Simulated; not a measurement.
# Nudged elastic band run: AsH₂O, charge -1

The input (input.yaml):

```yaml
crystal:
  periodic: [false, false, false]
  atoms:
    - { symbol: O, position_ang: [-1.265761, 0.220733, 0.960348] }
    - { symbol: As, position_ang: [0.315331, -0.190458, 0.463511] }
    - { symbol: H, position_ang: [0.144004, -1.04815, -0.911048] }
    - { symbol: H, position_ang: [0.806426, 1.017874, -0.512801] }
total_charge: -1
basis:
  gaussian: { orbitals: def2-TZVP }
hamiltonian:
  xc: pbe
  dispersion: d4
neb:
  order_check: false
  images: 9
  f_tol: 0.03
  max_iterations: 60
  initial_path: idpp
  final_atoms:
    - { symbol: O, position_ang: [-0.98076531, 0.07016873, 1.26740794] }
    - { symbol: As, position_ang: [-0.43496801, 0.20592741, -0.34487402] }
    - { symbol: H, position_ang: [0.37666036, -1.17106334, -0.66038037] }
    - { symbol: H, position_ang: [1.03907297, 0.89496621, -0.26214354] }
```

Launched with:

```bash
$ dft run input.yaml --threads 1 --pin off --max-ram 2048MiB --backend cpu --events-out ev --progress --plain --runs-dir out
```

Output, in part (warnings, iteration lines, the closing report on the highest movable image, with atoms numbered from 0):

```
NEB end point (image 0): max|allowed force component| = 4.427e-3 eV/Å (the criterion of neb.relax_end_points is 1.000e-2)
NEB end point (image 10): max|allowed force component| = 4.601e-3 eV/Å (the criterion of neb.relax_end_points is 1.000e-2)
NEB iter   1: max|band force component| = 4.450e0 eV/Å  barrier→ = 2.4741 eV  barrier← = 2.4741 eV  Δτ_max = 0.1186 Å  (315 SCF iters)
NEB iter   2: max|band force component| = 1.397e0 eV/Å  barrier→ = 2.1913 eV  barrier← = 2.1913 eV  Δτ_max = 0.0322 Å  (256 SCF iters)
NEB iter   3: max|band force component| = 6.785e-1 eV/Å  barrier→ = 2.1501 eV  barrier← = 2.1501 eV  Δτ_max = 0.0318 Å  (257 SCF iters)
NEB iter   4: max|band force component| = 1.267e-1 eV/Å  barrier→ = 2.1349 eV  barrier← = 2.1349 eV  CI = image 5  Δτ_max = 0.0032 Å  (258 SCF iters)
NEB iter   5: max|band force component| = 3.255e-2 eV/Å  barrier→ = 2.1344 eV  barrier← = 2.1344 eV  CI = image 5  Δτ_max = 0.0011 Å  (251 SCF iters)
NEB iter   6: max|band force component| = 1.802e-3 eV/Å  barrier→ = 2.1344 eV  barrier← = 2.1344 eV  CI = image 5  Δτ_max = 0.0000 Å  (455 SCF iters)
Total energy: -62908.46925554 eV, -2311.8436042490 hartree
Atom 0 at    -1.137578     0.112577     1.308198 Å, force     0.000490    -0.000049    -0.000566 eV/Å
Atom 1 at    -0.002295     0.000226     0.002645 Å, force     0.000130    -0.000012    -0.000144 eV/Å
Atom 2 at     0.199611    -1.211410    -0.878050 Å, force    -0.000348    -0.000086     0.000333 eV/Å
Atom 3 at     0.940263     1.098606    -0.432783 Å, force    -0.000272     0.000147     0.000377 eV/Å
Dipole moment:     0.387279    -0.038326    -0.445365 e Å
```

The forces met the threshold. A vibrational analysis at the climbing image gives one clearly imaginary mode, 1222i cm⁻¹: a first-order saddle point. Limits of this set-up: an anion without diffuse functions, the dipole of an ion depends on the origin.

Final band (atoms are numbered from 1 in the order of the input):

| image | path coordinate (Å) | energy (eV) | height of As2 over the plane of its neighbours (Å) |
| --- | --- | --- | --- |
| 0 | 0.00 | 0.00 | 0.78 |
| 1 | 0.16 | 0.09 | 0.68 |
| 2 | 0.31 | 0.42 | 0.53 |
| 3 | 0.46 | 1.06 | 0.35 |
| 4 | 0.62 | 1.79 | 0.18 |
| 5 | 0.77 | 2.13 | 0.00 |
| 6 | 0.93 | 1.79 | -0.18 |
| 7 | 1.08 | 1.06 | -0.35 |
| 8 | 1.24 | 0.42 | -0.53 |
| 9 | 1.39 | 0.09 | -0.68 |
| 10 | 1.55 | 0.00 | -0.78 |

Time of the run: 84 s on 1 CPU thread of a shared host.
